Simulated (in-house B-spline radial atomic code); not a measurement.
The radon ion Rn⁸⁺: [Xe] 4f14 (5d3/2)4 (5d5/2)5 (6g7/2)1 (an excited or competing configuration)

Computed with a radial B-spline atomic code at the basis-set limit: Dirac-Hartree-Fock, average of the jj configuration, Fermi nucleus of rms radius 5.6915 fm.

Z_r = [3n² - l(l+1)]/(2<r>); Z_e = n√(-2ε); the last column is Slater's effective charge. Values are occupation-weighted means over j. An effective charge above Z reflects the relativistic contraction of the inner shells.

```
shell  electrons   ε (eV)  <r> (bohr)    Z_r    Z_e  Slater
   1s          2   -99203     0.01504  99.71  85.39   85.70
   2s          2   -18321      0.0625  96.00  73.39   81.85
   2p          6   -15765     0.05735  87.18  68.08   81.85
   3s          2  -4660.8      0.1623  83.17  55.53   74.75
   3p          6  -3915.9      0.1645  75.97  50.90   74.75
   3d         10    -3106      0.1507  69.68  45.33   64.85
   4s          2  -1244.3      0.3562  67.38  38.25   58.25
   4p          6  -993.27      0.3787  60.74  34.18   58.25
   4d         10  -688.41      0.3975  52.83  28.45   46.85
   4f         14   -366.2      0.4054  44.40  20.75   35.45
   5s          2   -345.2      0.7721  48.57  25.19   28.35
   5p          6  -267.41      0.8582  42.53  22.17   28.35
   5d          9  -170.75       1.018  33.89  17.71   15.20
   6g          1  -31.428       4.647   9.47   9.12       -
```

The least bound orbital is 6g7/2 at -31.43 eV, and it is also the most diffuse (<r> = 4.647 bohr).

For the 1s electron the small component carries 10.9 % of the norm, the zero-frequency Breit interaction raises the level by 404.1 eV, self-energy by 267.8 eV, and vacuum polarisation lowers it by 60.72 eV.

Timing: the run behind this took 1.5 s (wall time) on one thread (processor not recorded).
